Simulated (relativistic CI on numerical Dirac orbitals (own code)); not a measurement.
**Fm⁴³⁺: q coefficients and field-shift factors**

Method of calculation: Dirac-Coulomb-Breit CI, separate exchange-only KLI orbitals for each configuration, derivatives by finite differences, unscaled Slater integrals, QED left out (own radial code, finite nucleus).

CI space (outside the closed core [Ar] 3d10): 4s²4p⁶4d¹⁰4f¹¹, 4s²4p⁶4d⁹4f¹², 4s²4p⁶4d¹⁰4f¹⁰5s, 4s²4p⁶4d⁸4f¹³, 4s²4p⁶4d¹⁰4f⁹5s², 4s²4p⁵4d¹⁰4f¹², 4s²4p⁴4d¹⁰4f¹³, 4s4p⁶4d¹⁰4f¹². Levels of other configurations are missing.

With x = (α/α₀)² − 1 an excitation energy changes as ω = ω₀ + qx; K = 2q/ω₀ is the relative enhancement. Terms are leading LS components, so labels can repeat. The field-shift factor is F = δν/δ⟨r²⟩ for the transition from the lowest level.

Lowest level 4s²4p⁶4d¹⁰4f¹¹ ⁴I°15/2.

| Level | ω₀ (cm⁻¹) | q (cm⁻¹) | K | F (GHz/fm²) |
| --- | --- | --- | --- | --- |
| 4s²4p⁶4d¹⁰4f¹¹ ²G°9/2 | 40033 | -2351 | -0.117 | 1.01 |
| 4s²4p⁶4d¹⁰4f¹¹ ²H°11/2 | 56092 | 2098 | 0.0748 | 2.29 |
| 4s²4p⁶4d¹⁰4f¹¹ ²P°3/2 | 65081 | -640.3 | -0.0197 | 2.19 |
| 4s²4p⁶4d¹⁰4f¹¹ ²D°5/2 | 114482 | 7134 | 0.125 | 5.09 |
| 4s²4p⁶4d¹⁰4f¹¹ ²F°7/2 | 140646 | 12950 | 0.184 | 7.07 |
| 4s²4p⁶4d¹⁰4f¹¹ ⁴I°13/2 | 148670 | 148000 | 1.99 | 26.4 |
| 4s²4p⁶4d¹⁰4f¹¹ ²H°9/2 | 186122 | 149100 | 1.6 | 27.8 |
| 4s²4p⁶4d¹⁰4f¹¹ ⁴G°11/2 | 196949 | 147600 | 1.5 | 28.1 |
| 4s²4p⁶4d¹⁰4f¹¹ ⁴F°7/2 | 200536 | 147600 | 1.47 | 28.1 |
| 4s²4p⁶4d¹⁰4f¹¹ ⁴S°3/2 | 206419 | 149900 | 1.45 | 28.6 |
| 4s²4p⁶4d¹⁰4f¹¹ ²K°15/2 | 209236 | 139300 | 1.33 | 27.5 |
| 4s²4p⁶4d¹⁰4f¹¹ ⁴G°9/2 | 225064 | 150700 | 1.34 | 29.5 |
| 4s²4p⁶4d¹⁰4f¹¹ ²D°5/2 | 232561 | 143800 | 1.24 | 28.8 |
| 4s²4p⁶4d¹⁰4f¹¹ ²P°1/2 | 243004 | 149400 | 1.23 | 29.9 |
| 4s²4p⁶4d¹⁰4f¹¹ ²I°13/2 | 250346 | 145900 | 1.17 | 29.9 |
| 4s²4p⁶4d¹⁰4f¹¹ ²I°11/2 | 258534 | 141800 | 1.1 | 29.6 |
| 4s²4p⁶4d¹⁰4f¹¹ ⁴D°3/2 | 264450 | 152000 | 1.15 | 31.1 |
| 4s²4p⁶4d¹⁰4f¹¹ ²L°17/2 | 266505 | 139300 | 1.05 | 29.7 |
| 4s²4p⁶4d¹⁰4f¹¹ ⁴D°7/2 | 268427 | 154800 | 1.15 | 31.6 |
| 4s²4p⁶4d¹⁰4f¹¹ ⁴G°5/2 | 268984 | 154100 | 1.15 | 31.6 |
| 4s²4p⁶4d¹⁰4f¹¹ ²H°9/2 | 306726 | 157200 | 1.03 | 33.5 |
| 4s²4p⁶4d¹⁰4f¹¹ ⁴I°11/2 | 319883 | 291000 | 1.82 | 52.9 |
| 4s²4p⁶4d¹⁰4f¹¹ ⁴I°9/2 | 344439 | 292700 | 1.7 | 54 |

At this charge energies of transitions that change n are usually good to better than 1 %, and those within a shell (Δn = 0) to a few per cent.
